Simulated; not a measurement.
Reaction (substitution at a C–N bond): `C[SiH2]C(N)F` + H–F → `C[SiH2]C(F)F` + NH₃

Gas-phase electronic energies from the program, PBE0-D4/def2-TZVP geometries. CBS: MP2 limit from def2 TZ/QZ plus the TZ coupled-cluster correction, frozen cores. This one scheme is used for every species. DFT in def2-TZVPP. One conformer a species, not always the lowest.

(1) Is it downhill or uphill in electronic energy at CCSD(T)/CBS, and by how much? (Estimate.)

(2) What do these levels give: PBE-D4, PBE0-D4, B2PLYP, PBE, PBE0, HF/def2-TZVPP, SCS-MP2/def2-TZVPP, CCSD/def2-TZVPP, HF/def2-QZVPP, SCS-MP2/def2-QZVPP, MP2/CBS(def2), CCSD/CBS(def2)? (Best estimate.)

Largest T1 diagnostic among the species: 0.012.

Results:

(1) The calculation gave: Uphill: ΔE = +29.3 kJ/mol.

(2) Computed: PBE-D4 23.9, PBE0-D4 25.8, B2PLYP 20.5, PBE 19.3, PBE0 21.9, HF/def2-TZVPP 7.8, SCS-MP2/def2-TZVPP 26.5, CCSD/def2-TZVPP 24.1, HF/def2-QZVPP 7.5, SCS-MP2/def2-QZVPP 28.4, MP2/CBS(def2) 37.2, CCSD/CBS(def2) 27.4 kJ/mol.

In def2-TZVPP, CCSD(T) changes the Hartree–Fock value by +18.2 kJ/mol (the triples alone add +1.9 kJ/mol) and MP2 changes it by +26.1 kJ/mol. The D4 term adds +7.1 kJ/mol with B3LYP and +3.9 kJ/mol with PBE0; it sums over pairs of atoms, weighted by their polarisabilities, and B3LYP, whose exchange is more repulsive, gets the larger term.

B3LYP here is the variant with VWN-RPA as its local correlation; programs differ in this.

Wall-clock times of runs on species here (2 to 13 atoms): PBE0-D4/def2-TZVPP single point (4 runs), 0.15 to 3 s each; CCSD(T)/def2-TZVPP single point (4 runs), 0.25 s to 3.3 min each. They ran on 2 to 4 threads of various AMD EPYC, Arm Neoverse and Intel Xeon processors (where recorded). Some hosts were shared, and the program was a development build.
